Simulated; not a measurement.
Species: Bk2+. Configuration: [Rn] 5f7 6d1 7p1 (not the ground configuration).

Method: scalar-relativistic Kohn-Sham, PBE, spin-polarised, spherical densities, finite nucleus; open shells are filled with parallel spins first (spin-orbit coupling, left out, can overturn this in heavy ions); Fermi nuclear charge, rms radius 5.82 fm (estimated from 0.836 A^(1/3) + 0.57 fm); computed with a radial shooting solver on a logarithmic mesh with Libxc functionals.

Energy parts (eV):
| part | energy |
|---|---|
| total | -872044.36 |
| kinetic | 1048731.68 |
| electron-nucleus | -2226322.24 |
| Hartree | 319670.73 |
| exchange-correlation | -14124.54 |

Orbitals (lengths in bohr, moments of r in powers of bohr; <r^-3> diverges for s and p1/2):
orbital,occ.,eigenvalue (eV),<r^-3>,<r>,<r^4>
1s up,1,-132085.2,-,0.01260,1.471e-07
1s down,1,-132085.2,-,0.01260,1.471e-07
2s up,1,-25234.44,-,0.05285,0.00001960
2s down,1,-25234.39,-,0.05285,0.00001960
2p up,3,-20568.01,59690,0.04999,0.00001887
2p down,3,-20567.95,59690,0.04999,0.00001887
3s up,1,-6499.898,-,0.1365,0.0006892
3s down,1,-6498.953,-,0.1365,0.0006890
3p up,3,-5220.169,14780,0.1419,0.0008569
3p down,3,-5219.170,14790,0.1419,0.0008568
3d up,5,-4196.355,1561,0.1295,0.0006667
3d down,5,-4195.561,1561,0.1295,0.0006665
4s up,1,-1726.624,-,0.2939,0.01354
4s down,1,-1726.010,-,0.2939,0.01354
4p up,3,-1309.259,3999,0.3188,0.01932
4p down,3,-1308.751,3998,0.3188,0.01931
4d up,5,-919.7063,389.1,0.3298,0.02390
4d down,5,-919.1364,388.9,0.3298,0.02385
4f up,7,-518.5066,88.91,0.3214,0.02529
4f down,7,-517.5955,88.90,0.3213,0.02518
5s up,1,-413.8984,-,0.6017,0.2283
5s down,1,-410.9220,-,0.6000,0.2257
5p up,3,-281.7517,1002,0.6795,0.3808
5p down,3,-277.9261,1012,0.6773,0.3763
5d up,5,-150.6315,81.53,0.7864,0.7352
5d down,5,-146.1059,82.55,0.7839,0.7298
6s up,1,-80.3702,-,1.297,5.007
6s down,1,-76.0751,-,1.309,5.213
6p up,3,-47.5518,172.3,1.592,11.86
6p down,3,-44.1567,163.7,1.616,12.68
5f up,7,-30.7326,10.03,1.119,4.335
5f down,0,-26.1135,9.870,1.141,4.974
6d up,1,-18.9909,7.710,2.352,64.45
6d down,0,-16.7740,7.031,2.410,70.27
7p up,1,-12.9165,24.81,3.952,426.5

The highest occupied level is 7p up at -12.917 eV. The configuration is held as typed, so some empty levels lie below it. The density falls to 0.001 e/bohr^3 at r = 4.66 bohr. The electron density at the nucleus is 1.055e+07 e/bohr^3 (large components only). The spin density at the nucleus is -37.7 e/bohr^3 (1s -0.3, 2s -4.4, 3s -28.5, 4s 27.9, 5s -104.2, 6s 71.7).

The run behind this took 0.38 s (wall time) on one thread (processor not recorded).
